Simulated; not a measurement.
## Abstraction of H: GaH(OH)2 + SnH3 → Ga(OH)2 + SnH4

Species: GaH(OH)2, singlet; SnH3 `[SnH3]`, doublet; Ga(OH)2, doublet; SnH4 `[SnH4]`, singlet. A radical takes H: the energy is the difference in strength between the Ga–H bond broken and the Sn–H bond made.

Shapes, held fixed at every level: PBE0-D4/def2-TZVP. Flexible molecules stand in one conformer, not always the lowest. Programs: an electronic-structure code. The zero-point and thermal change to 298 K, harmonic and unscaled (PBE0-D4/def2-TZVP), is +1.1 kJ/mol.

```tsv
level	kind	ΔH(298 K) (kJ/mol)	less CCSD(T)/def2-TZVPP	core time (sum over the molecules)
HF/def2-TZVPP	Hartree–Fock	+23.9	+0.6	–
PBE-D4/def2-TZVPP	GGA	+14.7	-8.6	12 s
B3LYP-D4/def2-TZVPP	global hybrid	+18.5	-4.8	16 s
PBE0-D4/def2-TZVPP	global hybrid	+19.6	-3.7	13 s
r2SCAN0-D4/def2-TZVPP	global hybrid	+23.5	+0.2	25 s
CCSD(T)/def2-SVP	coupled cluster or CI	+29.5	+6.2	18 s
CCSD/def2-SVP	coupled cluster or CI	+31.3	+8.0	–
CCSD(T)/def2-TZVPP	coupled cluster or CI	+23.3	0.0	3.6 min
```

The highest level, CCSD(T)/def2-TZVPP, gives ΔH(298 K) = +23.3 kJ/mol; the levels span +14.7 to +31.3. The column of differences is taken from that level and isn't an error. No measured value is set beside it here. Open shells run unrestricted. For atoms past krypton def2 sets carry core potentials with scalar relativity. Relativity is left out for Ga. Outer-core shells of Ga, Sn are correlated, in sets that cover them unevenly. Core time is wall time times threads, on shared x86 and Arm servers, and rough.

Cost: 28 timed runs behind this (inputs of 4 to 6 atoms) took 0.6 to 65 s of wall time each (median 2 s), on 2 to 4 threads of AMD EPYC 7R13 or Arm Neoverse V1 (where recorded). Of these: CCSD(T)/def2-SVP single point (4 runs), 0.6 to 5.5 s each; PBE0-D4/def2-TZVP vibrational analysis (4 runs), 16 to 48 s each. The times give a sense of scale, and aren't a controlled comparison. Some hosts were shared with other jobs. The program was a development build.
